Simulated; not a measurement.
Problem. All-electron atom: the uranium ion U4+ in [Xe] 4f14 5d10 5f3 6s1 6p6 (not the ground configuration). Method: scalar-relativistic Kohn-Sham, PBE, spin-polarised, spherical densities, finite nucleus; open shells are filled with parallel spins first (spin-orbit coupling, left out, can overturn this in heavy ions); Fermi nuclear charge, rms radius 5.8571 fm; computed with a radial shooting solver on a logarithmic mesh with Libxc functionals. Some entries of the table are withheld. Estimate them.

| orbital | occ. | eigenvalue (eV) | <1/r> (bohr^-1) |
|---|---|---|---|
| 1s up | 1 | -115957.9 | 122.5 |
| 1s down | 1 | -115957.8 | 122.5 |
| 2s up | 1 | -21715.09 | 28.89 |
| 2s down | 1 | -21715.04 | 28.89 |
| 2p up | 3 | -18061.55 | 24.15 |
| 2p down | 3 | -18061.50 | 24.15 |
| 3s up | 1 | -5511.464 | 10.65 |
| 3s down | 1 | -5511.132 | 10.66 |
| 3p up | 3 | -4496.510 | 9.319 |
| 3p down | 3 | -4496.167 | 9.320 |
| 3d up | 5 | -3612.417 | 8.647 |
| 3d down | 5 | -3612.144 | 8.647 |
| 4s up | 1 | -1432.577 | 4.650 |
| 4s down | 1 | -1432.320 | 4.649 |
| 4p up | 3 | -1100.775 | 4.093 |
| 4p down | 3 | -1100.544 | 4.093 |
| 4d up | 5 | -765.7217 | 3.697 |
| 4d down | 5 | -765.4679 | 3.697 |
| 4f up | 7 | -410.6189 | 3.353 |
| 4f down | 7 | -410.2579 | 3.353 |
| 5s up | 1 | -347.7396 | 2.093 |
| 5s down | 1 | -346.6246 | 2.097 |
| 5p up | 3 | -245.3480 | 1.806 |
| 5p down | 3 | -243.8541 | 1.811 |
| 5d up | 5 | (1) | 1.497 |
| 5d down | 5 | (2) | 1.505 |
| 6s up | 1 | -85.0310 | (3) |
| 6s down | 0 | -82.2793 | (4) |
| 6p up | 3 | (5) | 0.7497 |
| 6p down | 3 | (6) | 0.7374 |
| 5f up | 3 | -40.4142 | 0.9789 |
| 5f down | 0 | -37.9251 | 0.9735 |

Solution. 
(1) 5d up eigenvalue (eV): -137.2180
(2) 5d down eigenvalue (eV): -135.1913
(3) 6s up <1/r> (bohr^-1): 0.9131
(4) 6s down <1/r> (bohr^-1): 0.9067
(5) 6p up eigenvalue (eV): -58.9961
(6) 6p down eigenvalue (eV): -56.7883

Time and hardware: the calculation behind this needed 0.41 s on one thread (processor not recorded).
